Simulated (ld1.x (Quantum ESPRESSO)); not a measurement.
Logarithmic derivatives: Am, PAW

ld1.x (Quantum ESPRESSO) 7.5 input, shortened:

```
&input
   title='Am', zed=95., rel=1, dft='WC', iswitch=3,
   config='[Rn] 5f6 6d1 7s2 7p0'
 /
 &inputp
   pseudotype=3, lpaw=.true., tm=.true., lloc=-1, rcloc=2.40,
   nlcc=.true., new_core_ps=.true.,
   which_augfun='BESSEL', rmatch_augfun=1.35
 /
6
6S  1  0   2.00   0.00  1.75  2.25  0.0
7S  2  0   2.00   0.00  1.75  2.25  0.0
6P  2  1   6.00   0.00  3.35  3.55  0.0
7P  3  1   0.00   0.00  3.35  3.55  0.0
6D  3  2   1.00   0.00  2.80  3.85  0.0
6D  3  2   0.00   0.70  2.80  3.85  0.0
 &test
   configts(1)='6s2 6p6 6d1 7s2 7p0'
 /
```

The phase is arctan(r·u′/u) with u = r·R(r), unwrapped; energies in Ry, scanned from -6 to 5 Ry. A pole is an energy at which the radial function vanishes at the test radius. The pseudo phase is shifted by a multiple of π to meet the all-electron one at the reference energy, and phase errors are pseudo minus all-electron; the curves can meet again beyond the range given. Levels narrower than the energy grid can be missing from the lists of poles.

Q: For each channel, where are the poles, and over which energies does the pseudopotential scatter like the atom?

A:

| channel | radius (bohr) | reference energy (Ry) | poles, all-electron | poles, pseudo | unbroken range about the reference energy with phases within 0.05 rad | phase error 1 Ry above the reference energy (rad) |
| --- | --- | --- | --- | --- | --- | --- |
| s | 4.22 | -0.33 | 0.23, 3.62 | 0.23, 3.66 | the whole range | +0.000 |
| p | 4.22 | -0.08 | -1.85, 1.11, 4.87 | -1.85, -1.18, 0.92 | -1.0 to 1.0 | -0.046 |
| d | 4.22 | -0.16 | 0.07, 2.58 | -0.66, 0.06, 2.02 | -0.2 to 1.0 | -0.007 |

The ghost test of this file was not conclusive. Its overlap operator is not positive definite in a basis up to 400 Ry (lowest eigenvalue p -0.54, d -1.16), so the file is unfit for use: the generalised eigenproblem breaks down once the basis is large enough, and its test numbers describe a broken file.

Phases in the p channel:

| E (Ry) | all-electron | pseudo |
| --- | --- | --- |
| -6.00 | 1.471 | 4.613 |
| -5.48 | 1.466 | 4.608 |
| -4.96 | 1.460 | 4.602 |
| -4.44 | 1.454 | 4.596 |
| -3.92 | 1.445 | 4.588 |
| -3.40 | 1.435 | 4.577 |
| -2.88 | 1.420 | 4.564 |
| -2.36 | 1.399 | 4.545 |
| -1.84 | -1.642 | 1.505 |
| -1.32 | -1.795 | 1.413 |
| -0.80 | -1.884 | -1.909 |
| -0.28 | -2.189 | -2.196 |
| 0.24 | -4.098 | -4.135 |
| 0.76 | -4.615 | -4.657 |
| 1.28 | -4.746 | -4.810 |
| 1.80 | -4.847 | -4.989 |
| 2.32 | -5.044 | -5.837 |
| 2.84 | -6.605 | -7.447 |
| 3.36 | -7.612 | -7.681 |
| 3.88 | -7.755 | -7.761 |
| 4.40 | -7.817 | -7.805 |
| 4.92 | -7.857 | -7.834 |

Cost: the calculation behind this took 3.5 s on one thread (processor not recorded).
